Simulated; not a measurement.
Program: an electronic-structure code.

Input file:

```yaml
crystal:
  periodic: [false, false, false]
  atoms:
    - { symbol: F, position_ang: [-1.543855, 1.367563, 0.456784] }
    - { symbol: Si, position_ang: [0.091285, 1.390377, 0.327205] }
    - { symbol: S, position_ang: [0.914397, -0.42944, 1.118018] }
    - { symbol: Al, position_ang: [0.043982, -1.839454, -0.346786] }
    - { symbol: H, position_ang: [0.413838, 1.571727, -1.125318] }
    - { symbol: H, position_ang: [0.619833, 2.509681, 1.170185] }
    - { symbol: H, position_ang: [-0.710463, -1.242217, -1.617562] }
    - { symbol: H, position_ang: [0.263082, -3.385438, -0.038326] }
basis:
  gaussian: { orbitals: def2-SVP }
hamiltonian:
  xc: pbe
  dispersion: d4
neb:
  order_check: false
  images: 7
  f_tol: 0.05
  max_iterations: 8
  initial_path: linear
  final_atoms:
    - { symbol: F, position_ang: [-1.543855, 1.367563, 0.456784] }
    - { symbol: Si, position_ang: [0.091285, 1.390377, 0.327205] }
    - { symbol: S, position_ang: [0.914397, -0.42944, 1.118018] }
    - { symbol: Al, position_ang: [0.043982, -1.839454, -0.346786] }
    - { symbol: H, position_ang: [0.413838, 1.571727, -1.125318] }
    - { symbol: H, position_ang: [0.619833, 2.509681, 1.170185] }
    - { symbol: H, position_ang: [-0.710463, -1.242217, -1.617562] }
    - { symbol: H, position_ang: [0.263082, -3.385438, -0.038326] }
```

Run as:

```bash
$ dft run input.yaml --threads 1 --pin off --max-ram 2048MiB --backend cpu --events-out ev --progress --plain --runs-dir out
```

Problem. Does this input run?

Solution. The input was rejected before any iteration.

```
Error: invalid value for `neb.final_atoms`: is identical to crystal.atoms — the two endpoints must differ for a path to exist
```

The PBE-D4/def2-SVP path search behind this (8 atoms in its input) lasted 0.04 s of wall time on one thread of Intel Xeon at 2.5 GHz (Skylake/Cascade Lake). The host was shared, and the program was a development build.
